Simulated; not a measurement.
`C=[CH][Zn][CH3]` + H₂ → `C=[CH][ZnH]` + CH₄ at 500 K and 1 bar (hydrogenolysis of a Zn–C bond).

Program: an electronic-structure code. Geometries: PBE0-D4/def2-TZVP. ΔE: electronic, gas phase. CCSD(T)/CBS is the MP2 limit (def2-TZVPP, def2-QZVPP) plus CCSD(T) − MP2 in def2-TZVPP, frozen cores. This one scheme is used for every species. Scalar relativity is left out up to krypton. Each species was taken in one conformer, which may not be the lowest.

| species | CCSD(T)/CBS energy (Eh) | H − E (kJ/mol) | S (J/(mol·K)) |
| --- | --- | --- | --- |
| `C=[CH][Zn][CH3]` | -1896.11290 | 243.7 | 401.4 |
| H₂ | -1.17544 | 41.0 | 145.5 |
| `C=[CH][ZnH]` | -1856.83987 | 155.4 | 326.9 |
| CH₄ | -40.46206 | 135.6 | 206.8 |

H − E and S are ideal-gas, rigid-rotor, harmonic terms from PBE0-D4/def2-TZVP, for one conformer and one mirror image of each species. For small species the MP2-based limit differs from directly extrapolated CCSD(T) by up to some mEh (0.8 for H₂); such offsets cancel only in part. 1 Eh = 2625.50 kJ/mol, R = 8.31446 J/(mol·K).

**Question.** By hand: ΔE, ΔH, ΔS and ΔG.

**Answer.** ΔE = (-1856.83987) + (-40.46206) − (-1896.11290) − (-1.17544) = -0.01359 Eh = -35.7 kJ/mol. Δ(H − E) = 155.4 + 135.6 − 243.7 − 41.0 = 6.3, so ΔH = -29.4 kJ/mol. ΔS = 326.9 + 206.8 − 401.4 − 145.5 = -13.2 J/(mol·K). ΔG = -29.4 − 500 × (-13.2)/1000 = -22.8 kJ/mol.

**Question.** By hand: the equilibrium constant, and the temperature at which ΔG would vanish if ΔH and ΔS stayed fixed.

**Answer.** log₁₀ K = −ΔG/(RT ln 10) = 2.4. ΔG = 0 at ΔH/ΔS = 2227 K, though so small a ΔS makes that figure unsure.

The number of gas molecules stays the same, so ΔS is small and ΔH decides. A doubt of 5 kJ/mol in ΔE shifts log₁₀ K by 0.5 here. Other conformers and mirror images would add mixing entropy, several J/(mol·K) or more a flexible species. Modes under 60 cm⁻¹, often nearly free rotors, make the harmonic entropy too high. These are equilibria of isolated gas molecules and say nothing of rates. Largest T1 diagnostic: 0.015 (customary marks: 0.02 for closed shells, 0.045 for open ones).

Wall times of runs on species here (2 to 10 atoms): CCSD(T)/def2-TZVPP single point (2 runs), 0.1 to 0.55 s each on 2 threads; PBE0-D4/def2-TZVPP single point (4 runs), 0.05 to 3 s each on 2 to 4 threads; CCSD(T)/def2-QZVPP single point (2 runs), 0.15 to 4.8 s each on 2 threads; PBE0-D4/def2-TZVP relaxation (4 runs), 0.15 to 22 s each on 2 to 4 threads; PBE0-D4/def2-TZVP vibrational analysis (4 runs), 0.15 s to 1.8 min each on 2 to 4 threads. They ran on Arm Neoverse V1 or Arm Neoverse V2 (where recorded). Some hosts were shared with other jobs. The program was a development build.
